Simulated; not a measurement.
Input file:

```yaml
crystal:
  periodic: [false, false, false]
  atoms:
    - { symbol: Mg, position_ang: [-0.028094, -0.338654, -0.342668] }
    - { symbol: C, position_ang: [0.42074, -1.404855, 1.488106] }
    - { symbol: C, position_ang: [-0.633976, -0.056935, -2.332898] }
    - { symbol: H, position_ang: [-0.36416, 2.549113, 1.07136] }
    - { symbol: F, position_ang: [-1.215894, 2.258419, 1.254526] }
    - { symbol: H, position_ang: [1.368276, 0.731133, 1.163562] }
    - { symbol: F, position_ang: [1.306997, 1.308005, 0.434026] }
    - { symbol: H, position_ang: [0.977884, -2.322112, 1.191129] }
    - { symbol: H, position_ang: [-0.559517, -1.727765, 1.907057] }
    - { symbol: H, position_ang: [0.98793, -0.981041, 2.353066] }
    - { symbol: H, position_ang: [0.042997, -0.57781, -3.046366] }
    - { symbol: H, position_ang: [-0.646276, 1.016197, -2.625954] }
    - { symbol: H, position_ang: [-1.656907, -0.453696, -2.515047] }
basis:
  gaussian: { orbitals: cc-pVDZ }
hamiltonian:
  xc: pbe
relax:
  f_tol: 0.03
  max_steps: 50
output:
  orbitals: {}
```

Run as:

```bash
$ dft run input.yaml --threads 2 --pin off --max-ram 3072MiB --backend cpu --events-out ev --progress --plain --runs-dir out
```

Hardware: 2 threads of Arm Neoverse V1, on a shared host.

**Question.** Roughly how long does this run take, and how much memory?

**Answer.** 77 s, with a peak of 0.15 GiB, for 28 ionic steps.
